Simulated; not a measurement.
Md100+, configuration 1s1. All-electron calculation, non-relativistic Kohn-Sham, LDA (Slater exchange, Perdew-Wang correlation), spin-unpolarised, spherical densities, point nucleus; relativity is left out, which matters for an element this heavy; without spin polarisation the odd electron is poorly described. Program: a radial shooting solver on a logarithmic mesh with Libxc functionals.

Radial electron density D(r) = 4 pi r^2 rho(r):

r (bohr)  D(r) (e/bohr)
0.001063          3.747
0.001237          4.902
0.001429          6.290
0.001663          8.130
0.001936          10.43
0.002254          13.25
0.002624          16.67
0.003055          20.71
0.003556          25.36
0.00414           30.55
0.004819          36.09
0.00561           41.69
0.006531          46.91
0.007604          51.20
0.008781          53.84
0.01022           54.55
0.0119            52.69
0.01385           48.14
0.01613           41.23
0.01878           32.75
0.02186           23.84
0.02545           15.67
0.02963           9.143
0.03449           4.648
0.04015           2.011
0.04674          0.7219
0.05441          0.2084

D(r) has 1 maximum, at r = 0.00990 bohr.

Run time: the calculation behind this took 0.01 s of wall time on one thread (processor not recorded).
